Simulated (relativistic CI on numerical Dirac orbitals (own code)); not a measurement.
# Level scheme of Lr XXI

Calculated at this level of theory: Dirac-Coulomb-Breit CI, orbitals from a KLI potential per configuration, model QED (radiative potential, 1s self-energy scaled to tabulated hydrogen-like ionisation energies), unscaled Slater integrals (own radial code, finite nucleus).

Configuration list (outside the closed core [Xe] 4f14): 5d¹⁰5f³6s², 5d¹⁰5f⁴6s, 5d¹⁰5f²6s²6p, 5d¹⁰5f³6s6p, 5d¹⁰5f²6s6p², 5d¹⁰5f³6s6d, 5d¹⁰5f²6s²5g, 5d⁹5f⁴6s², 5d¹⁰5f²6s²6d, 5d¹⁰5f6s²6p6d, 5d¹⁰5f⁴6d, 5d¹⁰5f³6s6f, 5d¹⁰5f6s²5g6p, 5d¹⁰5f²6s²7s, 5d¹⁰5f²6s²6f, 5d¹⁰5f³6s7s, 5d¹⁰5f²6s²7p, 5d¹⁰5f6s²6p6g, 5d¹⁰5f6s²6d6f, 5d¹⁰5f²6s²8s, 5d¹⁰5f²6s²7f, 5d¹⁰5f²6s²9s, 5d¹⁰5f6s²6p², 5d¹⁰6s²6p³, 5d¹⁰5f6s6p³, 5d¹⁰5f6s6p²6d, 5d¹⁰6s²5g6p², 5d¹⁰5f6s²6d², 5d¹⁰6s²6p6d², 5d¹⁰5f6s6p6d², 5d¹⁰5f6s6d³, 5d¹⁰6s²5g6d². Double excitations out of closed p, d and f shells are left out; levels of such configurations are missing from the list, as are those of other unlisted configurations, and high levels can miss mixing partners.

The lowest level is 5d¹⁰5f³6s² ⁴I°9/2, with 71 % of that term; Hund's rules for 5d¹⁰5f³6s² give ⁴I° with J = 9/2, in agreement.

| No. | Configuration | Term | J | E (cm⁻¹) | % | Landé g | Lifetime (s) | jj configuration (%) |
| --- | --- | --- | --- | --- | --- | --- | --- | --- |
| 1 | 5d¹⁰5f³6s² | ⁴I° | 9/2 | 0.0 | 71 | 0.786 |  | 5f5/2^3 (92) |
| 2 | 5d¹⁰5f³6s² | ⁴F° | 3/2 | 21636.5 | 42 | 0.763 |  | 5f5/2^3 (91) |
| 3 | 5d¹⁰5f³6s² | ⁴I° | 11/2 | 26133.7 | 91 | 0.975 | 1.67e-03 | 5f5/2^2 5f7/2 (97) |
| 4 | 5d¹⁰5f³6s² | ⁴G° | 5/2 | 35575.2 | 48 | 0.787 | 9.37e-02 | 5f5/2^3 (83) |
| 5 | 5d¹⁰5f³6s² | ²G° | 9/2 | 39853.6 | 35 | 1.008 | 2.08e-03 | 5f5/2^2 5f7/2 (90) |
| 6 | 5d¹⁰5f³6s² | ⁴I° | 13/2 | 43066.0 | 68 | 1.057 | 6.72e-03 | 5f5/2^2 5f7/2 (69) |
| 7 | 5d¹⁰5f³6s² | ⁴S° | 3/2 | 45984.6 | 45 | 1.382 | 4.03e-03 | 5f5/2^2 5f7/2 (95) |
| 8 | 5d¹⁰5f³6s² | ⁴F° | 5/2 | 46870.1 | 61 | 0.941 | 3.51e-03 | 5f5/2^2 5f7/2 (93) |
| 9 | 5d¹⁰5f³6s² | ²G° | 7/2 | 48482.3 | 51 | 1.017 | 1.01e-02 | 5f5/2^2 5f7/2 (96) |
| 10 | 5d¹⁰5f³6s² | ⁴I° | 15/2 | 55364.0 | 42 | 1.099 | 3.02e-02 | 5f5/2^2 5f7/2 (67) |
| 11 | 5d¹⁰5f³6s² | ⁴G° | 7/2 | 57002.0 | 65 | 1.062 | 2.98e-03 | 5f5/2^2 5f7/2 (90) |
| 12 | 5d¹⁰5f³6s² | ²H° | 11/2 | 64702.9 | 44 | 1.078 | 6.44e-03 | 5f5/2^2 5f7/2 (76) |
| 13 | 5d¹⁰5f³6s² | ⁴D° | 1/2 | 65919.4 | 50 | 0.327 | 2.37e-03 | 5f5/2^2 5f7/2 (95) |
| 14 | 5d¹⁰5f³6s² | ⁴D° | 3/2 | 65961.8 | 41 | 1.061 | 3.68e-03 | 5f5/2^2 5f7/2 (80) |
| 15 | 5d¹⁰5f³6s² | ²K° | 13/2 | 66546.3 | 62 | 0.995 | 9.97e-04 | 5f5/2 5f7/2^2 (71) |
| 16 | 5d¹⁰5f³6s² | ⁴D° | 5/2 | 66631.1 | 39 | 1.150 | 2.43e-03 | 5f5/2^2 5f7/2 (89) |
| 17 | 5d¹⁰5f³6s² | ⁴F° | 9/2 | 67706.3 | 44 | 1.157 | 3.71e-03 | 5f5/2 5f7/2^2 (55) |
| 18 | 5d¹⁰5f³6s² | ⁴G° | 9/2 | 76426.2 | 53 | 1.079 | 1.17e-03 | 5f5/2 5f7/2^2 (81) |
| 19 | 5d¹⁰5f³6s² | ²G° | 7/2 | 77825.6 | 46 | 1.045 | 1.23e-03 | 5f5/2 5f7/2^2 (95) |
| 20 | 5d¹⁰5f³6s² | ²L° | 15/2 | 78545.8 | 53 | 1.055 | 1.86e-03 | 5f5/2 5f7/2^2 (46) |
| 21 | 5d¹⁰5f³6s² | ²H° | 11/2 | 80906.7 | 71 | 1.053 | 1.96e-03 | 5f5/2 5f7/2^2 (70) |
| 22 | 5d¹⁰5f³6s² | ²D° | 3/2 | 81366.0 | 35 | 1.228 | 1.21e-03 | 5f5/2 5f7/2^2 (85) |
| 23 | 5d¹⁰5f³6s² | ²D° | 5/2 | 88042.4 | 72 | 1.183 | 1.59e-03 | 5f5/2 5f7/2^2 (93) |
| 24 | 5d¹⁰5f³6s² | ²H° | 9/2 | 93160.3 | 59 | 1.032 | 1.47e-03 | 5f5/2 5f7/2^2 (70) |
| 25 | 5d¹⁰5f³6s² | ⁴G° | 11/2 | 93499.6 | 52 | 1.133 | 2.03e-03 | 5f5/2 5f7/2^2 (88) |
| 26 | 5d¹⁰5f³6s² | ²P° | 1/2 | 93536.3 | 49 | 0.332 | 2.03e-03 | 5f5/2 5f7/2^2 (94) |
| 27 | 5d¹⁰5f³6s² | ⁴D° | 7/2 | 95802.6 | 83 | 1.366 | 2.71e-03 | 5f5/2 5f7/2^2 (59) |
| 28 | 5d¹⁰5f³6s² | ²I° | 13/2 | 98009.7 | 89 | 1.061 | 2.72e-03 | 5f5/2 5f7/2^2 (96) |
| 29 | 5d¹⁰5f³6s² | ²D° | 3/2 | 100654.5 | 44 | 1.018 | 8.34e-04 | 5f5/2 5f7/2^2 (89) |
| 30 | 5d¹⁰5f³6s² | ²L° | 17/2 | 102552.4 | 100 | 1.057 | 3.08e-03 | 5f5/2 5f7/2^2 (100) |
| 31 | 5d¹⁰5f³6s² | ²F° | 5/2 | 106325.6 | 50 | 1.009 | 6.06e-04 | 5f5/2 5f7/2^2 (94) |
| 32 | 5d¹⁰5f³6s² | ²K° | 15/2 | 108399.8 | 56 | 1.048 | 8.38e-04 | 5f7/2^3 (73) |
| 33 | 5d¹⁰5f³6s² | ²G° | 9/2 | 109349.0 | 57 | 1.119 | 9.40e-04 | 5f7/2^3 (76) |
| 34 | 5d¹⁰5f²6s²6p | ⁴I° | 9/2 | 118731.5 | 56 | 0.825 | 4.03e-03 | 5f5/2^2 6p1/2 (98) |
| 35 | 5d¹⁰5f³6s² | ²D° | 3/2 | 122456.1 | 49 | 1.072 | 6.89e-04 | 5f7/2^3 (92) |
| 36 | 5d¹⁰5f³6s² | ²G° | 7/2 | 123972.3 | 48 | 0.999 | 1.64e-03 | 5f5/2 5f7/2^2 (72) |
| 37 | 5d¹⁰5f³6s² | ²H° | 11/2 | 124524.7 | 56 | 1.095 | 7.44e-04 | 5f7/2^3 (83) |
| 38 | 5d¹⁰5f³6s² | ²F° | 7/2 | 125028.3 | 68 | 1.073 | 1.53e-03 | 5f5/2^2 5f7/2 (46) |
| 39 | 5d¹⁰5f³6s² | ²G° | 9/2 | 128321.0 | 77 | 1.075 | 1.42e-03 | 5f5/2 5f7/2^2 (73) |
| 40 | 5d¹⁰5f³6s² | ²D° | 5/2 | 133022.8 | 56 | 1.121 | 7.52e-04 | 5f7/2^3 (69) |
| 41 | 5d¹⁰5f²6s²6p | ⁴G° | 5/2 | 136064.2 | 54 | 0.743 | 1.21e-03 | 5f5/2^2 6p1/2 (87) |
| 42 | 5d¹⁰5f²6s²6p | ²G° | 7/2 | 137097.8 | 34 | 0.872 | 1.14e-03 | 5f5/2^2 6p1/2 (82) |
| 43 | 5d¹⁰5f⁴6s | ⁶I | 7/2 | 138053.5 | 71 | 0.519 | 6.27e-06 | 5f5/2^4 6s (69) |
| 44 | 5d¹⁰5f²6s²6p | ²D° | 3/2 | 146975.3 | 42 | 0.752 | 1.74e-03 | 5f5/2^2 6p1/2 (87) |
| 45 | 5d¹⁰5f⁴6s | ⁶I | 9/2 | 147859.3 | 65 | 0.874 | 2.24e-06 | 5f5/2^4 6s (50) |

Energies count from the lowest computed level; ° marks odd parity; lifetimes are radiative, by E1, M1, E2, M2, E3 decay to levels of this space only; some are left blank where a channel outside the calculation adds to the decay or the decay crosses a small, uncertain gap. Filled j subshells are mostly left out of the jj labels.

The mean weight of the leading LS term, summed over parents, in these 45 levels is 57 %, and that of the leading jj configuration (from the same eigenvectors) 81 %, so jj coupling describes them better and the LS labels are nominal.

At this charge transitions that keep the count of f electrons are usually good to a few per cent. Terms inside the open d or f shell come out 10 to 20 % too wide with unscaled integrals. Levels that differ in their count of f electrons can be misplaced by several ten thousand cm⁻¹, since the correlation energy of f electrons is missing or only estimated; rates across such gaps can be off by orders of magnitude.

LS names give the leading component of a level, which can be under half, so a name can repeat, a term be missing and a line seem to break the LS rules.

Time and hardware: the run behind this took 6.8 s of wall time on one thread of AMD EPYC 9R45 (Zen 5). The host was shared with other jobs, which can slow a run.
